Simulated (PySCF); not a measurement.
## J couplings in B(NMe3)F3

Geometry:
| atom | x (Å) | y (Å) | z (Å) |
| --- | --- | --- | --- |
| B1 | -0.007 | -0.002 | -1.598 |
| N2 | 0.000 | 0.000 | 0.078 |
| C3 | 0.657 | 1.234 | 0.539 |
| C4 | -1.395 | -0.048 | 0.544 |
| C5 | 0.740 | -1.185 | 0.543 |
| H6 | 0.677 | 1.268 | 1.640 |
| H7 | 0.105 | 2.094 | 0.144 |
| H8 | 1.678 | 1.258 | 0.142 |
| H9 | -1.926 | 0.828 | 0.152 |
| H10 | -1.868 | -0.953 | 0.146 |
| H11 | -1.432 | -0.052 | 1.644 |
| H12 | 0.249 | -2.082 | 0.149 |
| H13 | 1.761 | -1.139 | 0.148 |
| H14 | 0.760 | -1.216 | 1.644 |
| F15 | 1.316 | 0.034 | -1.960 |
| F16 | -0.702 | 1.128 | -1.948 |
| F17 | -0.641 | -1.168 | -1.947 |

Method: B3LYP/pcJ-1 (spin–dipole term only in couplings to heteroatoms)//PBE0-D3(BJ)/def2-SVP, PySCF; isolated molecule, single conformer, non-relativistic. Couplings are averaged over pairs made equivalent by symmetry, fast rotation or ring inversion, so a value needn't be that of the named pair in this geometry, while other rotamers aren't included; one pair stands for each set, and the list holds those of at least 0.8 Hz over up to four bonds.

Isotopes: 13C, 1H, 11B, 19F, 15N.

```
    pair  bonds  J (Hz)
  B1, N2      1   -13.5
 B1, F15      1   -62.9
  N2, C3      1       ?
  C3, H6      1   146.9
  B1, C3      2    -1.0
 N2, F15      2   -15.7
  H6, H7      2   -12.7
F15, F16      2       ?
  B1, H6      3     1.7
  C3, H9      3     4.7
 C3, F15      3       ?
```

Q: Estimate the withheld couplings, with signs.

A: 
- 1J(N2,C3) = -5.7 Hz (bond length 1.472 Å)
- 2J(F15,F16) = -4.8 Hz
- 3J(C3,F15) = 2.0 Hz (mean over equivalent pairs that range from 0.2 to 3.1 Hz in this conformer)

The B3LYP/pcJ-1 indirect spin-spin coupling run behind this (17 atoms in its input) needed 3.9 min of wall time on one thread of Arm Neoverse V2, with a peak memory of 1.4 GiB. The host was shared, so the time is rough.
